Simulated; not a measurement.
All-electron atom: Tb+ in [Kr] 4d10 4f10 5s2 5p5 6s1 (not the ground configuration).

Method: Dirac Kohn-Sham, OLYP, spin-unpolarised, spherical densities, point nucleus; open shells are shared between the two j in proportion to 2j + 1; computed with a radial shooting solver on a logarithmic mesh with Libxc functionals.

Energy parts (eV):
part                      energy
total                 -318974.94
kinetic                348889.77
electron-nucleus      -785036.37
Hartree                124294.09
exchange-correlation    -7122.43

Orbitals (lengths in bohr, moments of r in powers of bohr; r(90%) holds 90 % of the orbital's charge):
orbital     occ.  eigenvalue (eV)  r(90%)   <1/r>      <r>      <r^2>
1s1/2          2        -51805.95  0.0389   73.11  0.02151  0.0006316
2s1/2          2        -8591.601   0.142   17.48  0.09095   0.009826
2p1/2          2        -8164.977   0.125   17.45  0.07589   0.007123
2p3/2          4        -7418.450   0.134   15.35  0.08283   0.008352
3s1/2          2        -1908.090   0.351   6.380   0.2389    0.06533
3p1/2          2        -1722.753   0.343   6.296   0.2285    0.06075
3p3/2          4        -1568.489   0.362   5.762   0.2417    0.06775
3d3/2          4        -1249.858   0.334   5.644   0.2139    0.05384
3d5/2          6        -1216.139   0.339   5.512   0.2180    0.05579
4s1/2          2        -380.3288   0.779   2.663   0.5418     0.3316
4p1/2          2        -307.7496   0.806   2.555   0.5532     0.3486
4p3/2          4        -273.4972   0.850   2.371   0.5836     0.3878
4d3/2          4        -154.1495   0.932   2.149   0.6191     0.4455
4d5/2          6        -147.9747   0.949   2.104   0.6300     0.4612
5s1/2          2         -53.2553    1.93  0.9970    1.334      2.004
5p1/2    1.66667         -33.9382    2.21  0.8733    1.506      2.579
5p3/2    3.33333         -29.6245    2.37  0.8096    1.608      2.942
6s1/2          1          -8.4058    5.63  0.3290    3.834      16.64
4f5/2    4.28571          -7.8536    1.66   1.482   0.9339      1.231
4f7/2    5.71429          -7.1053    1.72   1.455   0.9593      1.316
5d3/2          0          -6.8769    4.48  0.4763    2.767      9.320
5d5/2          0          -6.6193    4.63  0.4614    2.855      9.926
6p1/2          0          -5.4698    7.28  0.2533    4.922      27.44
6p3/2          0          -5.1501    7.65  0.2385    5.205      30.58

The highest occupied level is 4f7/2 at -7.105 eV. The density falls to 0.001 e/bohr^3 at r = 4.49 bohr. Summed over all electrons, <r^2> = 56.15 bohr^2, which gives a Langevin (diamagnetic) susceptibility term of -44.5 x 10^-6 cm^3/mol.

Time and hardware: the run behind this needed 0.27 s on one thread (processor not recorded).
